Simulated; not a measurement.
Which is lower?

The two ends of one reaction step of CH$_{8}$FNSi, closed shell (PBE0-D4/def2-TZVP).

A:

```xyz
12
angstrom
Si -0.8967 0.0529 -0.3773
N -0.1385 -1.3455 0.3791
H -1.6501 -0.3241 -1.6080
H -1.8658 0.5592 0.6267
C 0.4296 1.2878 -0.7787
H 0.8638 -0.7115 1.5517
F 1.4452 -0.2758 2.1798
H -0.7765 -1.9871 0.8330
H 0.4752 -1.8853 -0.2192
H 0.9838 1.5499 0.1251
H 1.1353 0.8835 -1.5092
H -0.0053 2.1959 -1.2030
```

B:

```xyz
12
angstrom
Si -0.9166 0.9534 0.4692
N 0.5373 -2.0603 -0.0176
H -1.9035 -0.0056 -0.0849
H -1.6331 2.1715 0.9338
C 0.4210 1.3715 -0.7373
H 0.5297 -1.8046 0.9631
F -0.2858 0.2857 1.7936
H -0.2172 -2.7206 -0.1597
H 1.4033 -2.5542 -0.1946
H 1.1580 2.0456 -0.2948
H 0.9148 0.4519 -1.0567
H -0.0079 1.8655 -1.6139
```

Basis: def2-TZVPP; cores frozen in the correlated methods. B3LYP uses VWN-RPA correlation.

(1) Which structure is lower at CCSD(T), and by how much? (Judge from chemistry; the value comes from the calculation.)

The T1 diagnostic stays at or below 0.010.

Answers

(1) Computed: B, by 14.04 kcal/mol (electronic energy, against the other). By their contacts, A is a complex of CH₇NSi ([CH3][SiH2][NH2]) + HF and B is a complex of CH₅FSi ([CH3][SiH2][F]) + NH₃.

All methods give the same order:

```tsv
method	E(B) − E(A) (kcal/mol)
SPW92	-7.49
PBE-D4	-11.03
BLYP-D4	-13.28
r2SCAN-D4	-13.49
B97M-V	-16.40
PBE0-D4	-11.78
B3LYP-D4	-13.82
r2SCAN0-D4	-13.51
BHLYP-D4	-15.27
CAM-B3LYP-D4	-14.08
wB97X-V	-14.12
wB97M-V	-14.30
B2PLYP	-14.44
PBE-QIDH	-12.73
RPA on PBE	-14.86
HF	-19.62
MP2	-13.26
CCSD	-14.87
CCSD(T)	-14.04
```

Labels in which every atom is bracketed show which atoms are joined, not bond orders.

For scale, one of the runs: CCSD(T)/def2-TZVPP, 247 basis functions, launched by `dft run in.yaml --threads 4 --pin off --events-out ev --progress --plain --max-ram 9574MiB`. Time: 2.1 min of wall clock on 4 CPU threads of an Arm Neoverse V1; the host was shared. Peak host memory: 5.2 GiB.
